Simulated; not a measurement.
The numbers below are computed, except where a source is named.
Neutral zirconium, 40 electrons, occupied as [Ar] 3d10 4s2 4p5 4d2 5s2 6s1 (not the ground configuration).

Code: a radial shooting solver on a logarithmic mesh with Libxc functionals. Model: Dirac Kohn-Sham, PBE, spin-unpolarised, spherical densities, finite nucleus; open shells fill j = l - 1/2 first; Fermi nuclear charge, rms radius 4.2694 fm.

Energy parts (Ry):
total: -7195.27234
kinetic: 7435.80561
electron-nucleus: -17339.19833
Hartree: 2935.48034
exchange-correlation: -227.35995

Orbitals (lengths in bohr, moments of r in powers of bohr; r(max) is where P^2 peaks):
| orbital | occ. | eigenvalue (Ry) | <1/r> | r(max) |
|---|---|---|---|---|
| 1s1/2 | 2 | -1310.295 | 41.26 | 0.02414 |
| 2s1/2 | 2 | -182.1650 | 9.342 | 0.1371 |
| 2p1/2 | 2 | -166.8210 | 9.315 | 0.1070 |
| 2p3/2 | 4 | -160.5098 | 8.913 | 0.1106 |
| 3s1/2 | 2 | -30.46797 | 3.161 | 0.4083 |
| 3p1/2 | 2 | -24.75425 | 3.056 | 0.3962 |
| 3p3/2 | 4 | -23.74902 | 2.960 | 0.4053 |
| 3d3/2 | 4 | -13.67598 | 2.757 | 0.3458 |
| 3d5/2 | 6 | -13.49224 | 2.732 | 0.3485 |
| 4s1/2 | 2 | -4.62541 | 1.133 | 1.072 |
| 4p1/2 | 2 | -3.06768 | 1.016 | 1.152 |
| 4p3/2 | 3 | -2.93093 | 0.9905 | 1.176 |
| 4d3/2 | 2 | -0.73117 | 0.6867 | 1.498 |
| 4d5/2 | 0 | -0.71844 | 0.6808 | 1.509 |
| 5s1/2 | 2 | -0.59612 | 0.3952 | 2.872 |
| 6s1/2 | 1 | -0.10409 | 0.1367 | 8.319 |

The highest occupied level is 6s1/2 at -1.416 eV. The configuration is held as typed, so some empty levels lie below it. Summed over all electrons, <r^2> = 141.2 bohr^2, which gives a Langevin (diamagnetic) susceptibility term of -112 x 10^-6 cm^3/mol.

The run behind this needed 0.14 s on one thread (processor not recorded).
